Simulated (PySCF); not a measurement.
H₂N, charge -1, singlet, at a GFN2-xTB geometry (a state made from the parent by changing its charge). Base run: PySCF with CCSD(T)/def2-SV(P).

The PySCF input:
```python
from pyscf import gto, scf, cc

mol = gto.M(
    atom='''
N     0.008309    0.144208    0.036009
H    -0.839007   -0.456926   -0.130591
H     0.780846   -0.552533   -0.121471
''',
    basis='def2-sv(p)',
    charge=-1,
    spin=0,
    verbose=3,
)

mf = scf.RHF(mol)
mf.kernel()

mycc = cc.CCSD(mf)
mycc.kernel()
et = mycc.ccsd_t()
print('E(CCSD(T)) = %.10f' % (mycc.e_tot + et))
```

The base run was repeated with changes; each row names its change, and settings that it needs were set with it.

```csv
change,ΔE vs base (kcal/mol),MP2 correlation (Eh),CC correlation without the perturbative part (Eh),basis functions
base,0.000,-0.16812,-0.18156,18
frozen = 2,[?],[?],[?],18
density fitting = JK and correlation,-0.001,-0.16811,-0.18158,18
cc.diis_space = 3,0.000,-0.16812,-0.18156,18
cc.conv_tol = 1e-9,0.000,-0.16812,-0.18156,18
method = cisd,[?],-,-,18
cc.diis_space = 10,0.000,-0.16812,-0.18156,18
frozen = 1,1.26,-0.16591,-0.17957,18
cart = on,[?],[?],[?],[?]
method = ccsd,1.86,-0.16812,-0.18156,18
```

Q: Fill in the missing entries.

A: 
- frozen = 2, ΔE vs base (kcal/mol): 37.30
- frozen = 2, MP2 correlation (Eh): -0.11412
- frozen = 2, CC correlation without the perturbative part (Eh): -0.12307
- method = cisd, ΔE vs base (kcal/mol): 6.79
- cart = on, ΔE vs base (kcal/mol): -4.33
- cart = on, MP2 correlation (Eh): -0.17268
- cart = on, CC correlation without the perturbative part (Eh): -0.18593
- cart = on, basis functions: 19
